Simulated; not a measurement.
Species: Pa28+. Configuration: [Kr] 4d10 4f14 5s2 5p1 (the NIST ground configuration). All-electron calculation, non-relativistic Kohn-Sham, LB94 model potential, spin-polarised, spherical densities, point nucleus; open shells are filled with parallel spins first (spin-orbit coupling, left out, can overturn this in heavy ions); relativity is left out, which matters for an element this heavy. Program: a radial shooting solver on a logarithmic mesh with Libxc functionals.

Normalised radial functions P(r) = r R(r), r in bohr:

```
   r/bohr * 4d down, o 4f up, + 5p down (the largest magnitude, 1.78, reaches the edge; | marks zero, & curves that meet)
0.0007179                             &
 0.001063                             &
 0.001572                             &
 0.002346                             &
 0.003472                             &
 0.005138                             &+
 0.007665                             &+
  0.01134                             &  +
  0.01679                             o*  +
  0.02484                             o  *  +
  0.03706                             o     *+
  0.05485                             | o+        *
  0.08118                         +   |    o           *
   0.1211                   +         |          o  *
   0.1792                          * +|                    o
   0.2652     *                       |            +             o
   0.3925  *                          |    +                 o
   0.5856          +      *           |          o
   0.8667           +               * |  o
    1.283                         +   &
    1.913                             &
```

4d down: eigenvalue -1437.4 eV, 1 radial node at r = 0.169 bohr, <r> = 0.362 bohr, 90 % of the charge inside 0.532 bohr. 4f up: eigenvalue -1115.7 eV, 0 radial nodes, <r> = 0.345 bohr, 90 % of the charge inside 0.529 bohr. 5p down (empty): eigenvalue -831.45 eV, 3 radial nodes at r = 0.0665, 0.184, 0.425 bohr, <r> = 0.706 bohr, 90 % of the charge inside 0.986 bohr.

Run time: the calculation behind this took 0.21 s (wall time) on one thread (processor not recorded).
